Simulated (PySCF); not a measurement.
# Assigning NMR signals

Molfile (atoms numbered from 1):
```
C7H5FO
     RDKit          3D

 14 14  0  0  0  0  0  0  0  0999 V2000
    2.9016    0.1217   -1.3552 O   0  0  0  0  0  0  0  0  0  0  0  0
    2.1303   -0.6159   -0.7969 C   0  0  0  0  0  0  0  0  0  0  0  0
    0.8013   -0.2242   -0.3028 C   0  0  0  0  0  0  0  0  0  0  0  0
    0.3458    1.0850   -0.4562 C   0  0  0  0  0  0  0  0  0  0  0  0
   -0.9014    1.4469    0.0094 C   0  0  0  0  0  0  0  0  0  0  0  0
   -1.6822    0.4818    0.6269 C   0  0  0  0  0  0  0  0  0  0  0  0
   -2.8884    0.8296    1.0770 F   0  0  0  0  0  0  0  0  0  0  0  0
   -1.2606   -0.8240    0.7941 C   0  0  0  0  0  0  0  0  0  0  0  0
   -0.0061   -1.1691    0.3224 C   0  0  0  0  0  0  0  0  0  0  0  0
    2.3925   -1.6804   -0.6148 H   0  0  0  0  0  0  0  0  0  0  0  0
    0.9915    1.8045   -0.9458 H   0  0  0  0  0  0  0  0  0  0  0  0
   -1.2830    2.4549   -0.0937 H   0  0  0  0  0  0  0  0  0  0  0  0
   -1.9092   -1.5392    1.2835 H   0  0  0  0  0  0  0  0  0  0  0  0
    0.3547   -2.1861    0.4389 H   0  0  0  0  0  0  0  0  0  0  0  0
  1  2  2  0
  2  3  1  0
  3  4  1  0
  4  5  2  0
  5  6  1  0
  6  7  1  0
  6  8  2  0
  8  9  1  0
  9  3  2  0
  2 10  1  0
  4 11  1  0
  5 12  1  0
  8 13  1  0
  9 14  1  0
M  END
```

Theoretical values (PySCF 2.14): PBE0-D3(BJ)/def2-TZVP geometry, NMR shieldings at B97-2/pcSseg-2/GIAO. Fast rotation and ring inversion assumed for equivalent nuclei, non-relativistic, single conformer, in vacuum.

Referencing at the same level of theory: ¹³C, ¹H against TMS.

(1) Assign these signals to the numbered atoms. ¹³C{¹H} NMR (computed): δ 195.5 (CH), 177.4 (C), 140.6 (CH), 138.9 (C), 121.9 (CH).

(2) Assign these signals to the numbered atoms. ¹H NMR (400 MHz, computed): δ 10.27 (s, 1H), 8.23 (m, 2H), 7.40 (m, 2H).

## Answers

(1) 
195.5 → C2, aldehyde carbonyl carbon: low-lying n→π* states of the double bond to the heteroatom give a large paramagnetic term (-257 ppm)
177.4 → C6, aromatic carbon bearing fluorine: the electronegative substituent deshields the carbon that carries it
140.6 → C4/C9, aromatic CH
138.9 → C3, substituted aromatic carbon
121.9 → C5/C8, aromatic CH

C4/C9 and C3 lie closer than the usual error of such a calculation, so a measured spectrum could show them in the other order.

(2) 
| δ (ppm) | atoms | environment | reason |
| --- | --- | --- | --- |
| 10.27 | H10 | hydrogen on an aldehyde carbonyl carbon | deshielded by the polar, anisotropic C=O bond |
| 8.23 | H11/H14 | hydrogen on an aromatic CH | ring current plus the deshielding of an ortho carbonyl group |
| 7.40 | H12/H13 | hydrogen on an aromatic CH | – |

Splittings by ¹⁹F in the carbon and heteronuclear signals aren't shown, as no couplings were computed. Shifts are as computed. Against solution values, carbons near 30 ppm lie about +3 ppm off and those near 130 ppm about +7 ppm. Of 1309 compounds with measured shifts, 239 miss one by over three times the rms of a fit or turn the order of signals round; such compounds aren't used in these exercises. Multiplicities follow the n + 1 count of equivalent neighbours, as no J values were calculated; m marks all less simple cases, F and P coupling included.

Timing: the B97-2/pcSseg-2 NMR shielding run behind this (14 atoms in its input) took 45 s on 2 threads of Intel Xeon Platinum 8375C, with a peak memory of 2.6 GiB. The host was shared with other jobs.
